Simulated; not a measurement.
Starting geometry of a relaxation: [W(O)F3]+ (intended: SMILES [O]=[W+]([F])([F])[F]), every atom displaced at random, sigma 0.20 A.

```xyz
5

W      0.1489    -0.0397    -0.3590
O      1.2507     0.7560    -1.0399
F      0.8014    -1.0184     1.0511
F     -1.5975    -1.1125    -0.4689
F     -0.6036     1.4146     0.8166
```
Charge +1, spin multiplicity 1.

The numbers are results of PBE/def2-TZVP with def2 ECPs, restricted as run, not measurements.

After 6 energy evaluations the energy has fallen by 86.6 kcal/mol and the intended bonds are there. The end point (C3v): minimum.

Final geometry:
```xyz
5

W     -0.0213    -0.0107     0.0252
O      1.0053     0.5058    -1.1937
F      0.9801    -1.0485     1.1167
F     -1.3446    -0.9336    -0.7923
F     -0.6196     1.4869     0.8440
```

Spin–orbit coupling is left out, which matters for heavy atoms. Bonds are judged by distance (1.2 times the sum of covalent radii, 1.32 for bridging hydrogen, 1.5 where pieces are held stiffly; atoms across a flat four-ring of two O, N, S or halogen bridges, and doubly bridged s-block atoms, are not joined).
